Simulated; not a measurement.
Input (CCSD(T)/def2-SVPD):

Input:
```yaml
crystal:
  periodic: [false, false, false]
  atoms:
    - {symbol: Y, position_ang: [0.44514175, 0.31542447, -0.24083734]}
    - {symbol: O, position_ang: [-0.54121607, 1.54806852, -1.13080838]}
    - {symbol: Cl, position_ang: [-0.76651763, -1.45212367, 1.08465432]}
basis:
  gaussian:
    orbitals: def2-SVPD
magnetization: {spin_polarized: true, initial_magnetization: 2}
correlation: {method: ccsd_t, electrons: outside_noble_gas}
```

Output:

```
Functional definition: HF
integrals: 0.12 GiB planned
777 factors; integrals over basis functions are off by at most 4.5e-4 eV
mean field: 0.29 GiB planned
mean field evaluation 1: about -15555.5312 eV, gradient 4.3e1 eV
mean field evaluation 2: about -15555.5975 eV, gradient 4.3e1 eV
mean field evaluation 4: about -15565.0355 eV, gradient 6.9e0 eV
mean field evaluation 8: about -15567.4843 eV, gradient 1.7e0 eV
mean field evaluation 16: about -15567.5365 eV, gradient 5.3e-3 eV
mean field evaluation 32: about -15567.5323 eV, gradient 2.5e-1 eV
mean field evaluation 64: about -15567.1847 eV, gradient 3.9e0 eV
mean field evaluation 96: about -15567.5353 eV, gradient 7.4e-2 eV
mean field evaluation 128: about -15567.5073 eV, gradient 2.2e0 eV
mean field evaluation 160: about -15567.2777 eV, gradient 9.4e-3 eV
mean field evaluation 192: about -15559.7985 eV, gradient 1.6e1 eV
mean field evaluation 224: about -15561.4615 eV, gradient 2.1e0 eV
mean field evaluation 256: about -15567.5365 eV, gradient 6.5e-6 eV
mean field evaluation 288: about -15567.2777 eV, gradient 3.8e-3 eV
mean field evaluation 320: about -15566.5609 eV, gradient 1.2e0 eV
mean field evaluation 352: about -15566.1336 eV, gradient 4.6e-1 eV
mean field evaluation 384: about -15566.1354 eV, gradient 8.4e-2 eV
mean field evaluation 416: about -15566.3738 eV, gradient 4.1e-2 eV
mean field evaluation 448: about -15566.0822 eV, gradient 8.7e-4 eV
mean field evaluation 480: about -15563.4228 eV, gradient 7.9e0 eV
mean field evaluation 512: about -15564.5981 eV, gradient 4.2e0 eV
mean field evaluation 544: about -15563.2793 eV, gradient 2.0e1 eV
mean field evaluation 576: about -15567.2776 eV, gradient 1.6e-2 eV
mean field evaluation 608: about -15567.3439 eV, gradient 1.5e0 eV
mean field evaluation 640: about -15566.0539 eV, gradient 2.3e-1 eV
mean field evaluation 672: about -15566.0822 eV, gradient 3.1e-3 eV
mean field evaluation 704: about -15566.1061 eV, gradient 7.5e-1 eV
mean field evaluation 736: about -15566.1720 eV, gradient 1.3e-1 eV
mean field evaluation 768: about -15564.7677 eV, gradient 5.0e-3 eV
mean field evaluation 800: about -15563.4819 eV, gradient 7.8e0 eV
mean field evaluation 832: about -15564.7533 eV, gradient 3.4e-1 eV
mean field evaluation 864: about -15567.5024 eV, gradient 1.6e-1 eV
mean field evaluation 896: about -15561.8311 eV, gradient 3.5e-1 eV
mean field evaluation 928: about -15565.8683 eV, gradient 5.1e0 eV
mean field evaluation 960: about -15566.3143 eV, gradient 4.9e-1 eV
mean field evaluation 992: about -15561.8614 eV, gradient 3.4e0 eV
mean field evaluation 1024: about -15563.5496 eV, gradient 7.9e0 eV
mean field evaluation 1056: about -15561.6274 eV, gradient 7.7e-3 eV
mean field evaluation 1088: about -15567.1099 eV, gradient 3.8e0 eV
mean field evaluation 1120: about -15566.0557 eV, gradient 4.0e-4 eV
mean field -15567.53652363 eV, -572.0964151881 hartree, gradient 6.5e-6 eV, S^2 2.009059; 24 other end points of the search recorded, 0 dependent functions left out
determinant -15567.53652363 eV, -572.0964151881 hartree, with singles and doubles -15577.23178671 eV, -572.4527095346 hartree
determinant -15567.35363120 eV, -572.0896940154 hartree, with singles and doubles -15576.96382560 eV, -572.4428621455 hartree
determinant -15567.27768270 eV, -572.0869029594 hartree, with singles and doubles -15576.88842887 eV, -572.4400913666 hartree
determinant -15566.39749719 eV, -572.0545567384 hartree, with singles and doubles -15576.05685030 eV, -572.4095314181 hartree
determinant -15566.37468736 eV, -572.0537184927 hartree, with singles and doubles -15576.04038004 eV, -572.4089261470 hartree
determinant -15566.15655350 eV, -572.0457022212 hartree, with singles and doubles -15575.74131903 eV, -572.3979358578 hartree
determinant -15566.13023474 eV, -572.0447350245 hartree, with singles and doubles -15575.72521623 eV, -572.3973440907 hartree
determinant -15566.08224572 eV, -572.0429714605 hartree, with singles and doubles -15575.65457054 eV, -572.3947479095 hartree
determinant -15566.05567273 eV, -572.0419949212 hartree, with singles and doubles -15575.63234018 eV, -572.3939309589 hartree
determinant -15564.76769515 eV, -571.9946626181 hartree, with singles and doubles -15574.39931934 eV, -572.3486182787 hartree
determinant -15564.68177755 eV, -571.9915052046 hartree, with singles and doubles -15574.35076028 eV, -572.3468337661 hartree
determinant -15564.63748612 eV, -571.9898775248 hartree, with singles and doubles -15574.30066390 eV, -572.3449927583 hartree
determinant -15567.53652363 eV, -572.0964151881 hartree, with singles and doubles -15577.26769111 eV, -572.4540289971 hartree
determinant -15567.35363120 eV, -572.0896940154 hartree, with singles and doubles -15576.99452651 eV, -572.4439903830 hartree
determinant -15567.27768270 eV, -572.0869029594 hartree, with singles and doubles -15576.91684466 eV, -572.4411356277 hartree
10 core orbitals not correlated
reference -15567.53652363 eV, -572.0964151881 hartree; 9, 7 occupied and 65, 67 virtual orbitals, 777 factors
second order -9.10153505 eV of doubles, -0.00000000 eV of singles
coupled cluster: 0.37 GiB planned
cycle   1  -9.73116542 eV  change    2.1e-6 eV  update   4.2e-6
perturbative correction -0.29178056 eV, -0.0107227380 hartree
Total energy: -15577.55946961 eV, -572.4647516592 hartree
```

This state (charge 0, triplet) is run at the relaxed geometry of the species with charge 0 and multiplicity 1, and is a spin state other than that species' own.
